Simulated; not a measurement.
Reactions of C$_{2}$H$_{6}$B$_{2}$, SMILES `BC=CB`.

Calculated with an electronic-structure code (gas phase, PBE0-D4/def2-TZVP geometries, no zero-point term in ΔE). CCSD(T)/CBS is the MP2 limit (def2-TZVPP, def2-QZVPP) plus CCSD(T) − MP2 in def2-TZVPP, frozen cores. This one scheme is used for every species. Double bonds are as drawn, so ΔE can hold a change between cis and trans. Functionals use def2-TZVPP. Elements past krypton have def2 core potentials. For Br, Ga, Ge, Sb, Se, Te outer-core shells are correlated without core-valence functions, which leaves a few kJ/mol of doubt a bond. Scalar relativity is left out up to krypton. One conformer a species, not always the lowest. Close contacts that the SMILES don't draw, and that count in the energies: S···B 2.14 Å in `BC(=N)CS`.

| reaction | CCSD(T)/CBS(def2) (eV) |
| --- | --- |
| `B/C=C/B` + `[SiH3]S` → `BS[SiH3]` + `BC=C` | -0.85 |
| `B/C=C/B` + `[CH3][SbH2]` → `[BH2][SbH][CH3]` + `BC=C` | ? |
| `B/C=C/B` + `C[SiH](O)Br` → `BO[SiH](C)Br` + `BC=C` | -1.30 |
| `B/C=C/B` + `NC[TeH]` → `BNC[TeH]` + `BC=C` | -1.55 |
| `B/C=C/B` + `F[C@H]1[SiH2][C@@H]1F` → `B[SiH]1[C@@H](F)[C@@H]1F` + `BC=C` | 0.11 |
| `B/C=C/B` + `[SiH3][SiH3]` → `B[SiH2][SiH3]` + `BC=C` | ? |
| `B/C=C/B` + `[SiH3][SeH]` → `B/C=C/[Se][SiH3]` + BH₃ | 0.45 |
| `B/C=C/B` + `[SH][GaH][Cl]` → `B[S][GaH][Cl]` + `BC=C` | ? |
| `B/C=C/B` + `N=CCS` → `BC(=N)CS` + `BC=C` | -0.01 |
| `B/C=C/B` + `O=[C](O)[GeH3]` → `BO[C](=O)[GeH3]` + `BC=C` | -1.01 |

Problem. Fill in the missing values. (Estimate.)

Solution. Computed: `B/C=C/B` + `[CH3][SbH2]` → `[BH2][SbH][CH3]` + `BC=C`: +0.02 eV; `B/C=C/B` + `[SiH3][SiH3]` → `B[SiH2][SiH3]` + `BC=C`: +0.27 eV; `B/C=C/B` + `[SH][GaH][Cl]` → `B[S][GaH][Cl]` + `BC=C`: -0.78 eV.

Largest T1 diagnostic: 0.016, for `B[SiH]1[C@@H](F)[C@@H]1F`.

Wall times of runs on species here (4 to 12 atoms): PBE0-D4/def2-TZVPP single point (23 runs), 0.45 to 5.5 s each; MP2/def2-QZVPP single point (21 runs), 5.5 to 48 s each; PBE0-D4/def2-TZVP relaxation (23 runs), 2 s to 2.2 min each; PBE0-D4/def2-TZVP vibrational analysis (18 runs), 3.5 s to 3.2 min each. They ran on 2 to 4 threads of various AMD EPYC, Arm Neoverse and Intel Xeon processors (where recorded). Some hosts were shared, and the program was a development build.
